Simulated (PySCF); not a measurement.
# Core binding energy against partial charge

C4H5F3.
Z-matrix (Å and degrees, PBE0-D3(BJ)/def2-SVP geometry), rows numbered from 1:
```
F 
C   1  1.3407
F   2  1.3372  1  107.31
F   2  1.3379  1  107.30  3   114.76
C   2  1.4929  1  111.90  3  -122.66
C   5  1.4980  2  119.73  1   -34.54
C   6  1.4966  5   60.01  2   109.19
H   5  1.0933  2  111.81  1  -179.37
H   6  1.0926  5  117.52  7  -107.64
H   6  1.0922  5  117.20  7   109.36
H   7  1.0928  5  117.33  6   107.57
H   7  1.0922  5  117.39  6  -109.40
```

Binding energies: PySCF, delta-SCF UKS SCAN, pcX-2 on the ionised atom, pcseg-1 elsewhere, spin-free X2C. Charges: PBE0/pcSseg-1 ground-state density, for the ionised atom.

```
atom                 environment  C 1s (eV)  Mulliken (e)  IAO (e)  Hirshfeld (e)  ESP (e)
  C6  three-membered-ring carbon     291.34        -0.198   -0.279         -0.084   -0.285
  C5  three-membered-ring carbon     291.66        -0.396   -0.190         -0.074   -0.209
  C2                  CF3 carbon     298.14        +0.864   +0.809         +0.258   +0.448
```

How well does each charge scheme correlate with the binding energies over these sites?

Hirshfeld: r = 1.00, slope 19.7 eV per e; IAO: r = 1.00, slope 6.3 eV per e; ESP: r = 1.00, slope 9.5 eV per e; Mulliken: r = 0.98, slope 5.6 eV per e. On 3 points no scheme stands out.

The point-charge model writes a binding energy as kq + V + constant, with V the potential of the other atoms' charges at the site. What does it give with the Mulliken charges?

V = Σ 14.40 eV Å × q/r over all other atoms: +2.22 eV at C6, +5.36 eV at C5, -11.00 eV at C2. Fitting binding energy − V to q gives k = 18.4 eV per e and leaves an rms residual of 0.34 eV, against 0.59 eV for the fit on q alone. The model has no term for differences in relaxation between sites.

Geometry: PBE0-D3(BJ)/def2-SVP; no solvent, vibrations or thermal averaging.

Timing: of two timed runs behind this (inputs of 12 atoms), the shorter took 14 s of wall time and the longer 30 s, on one thread (processor not recorded). For example: PBE0/pcSseg-1 NMR shielding, 14 s.
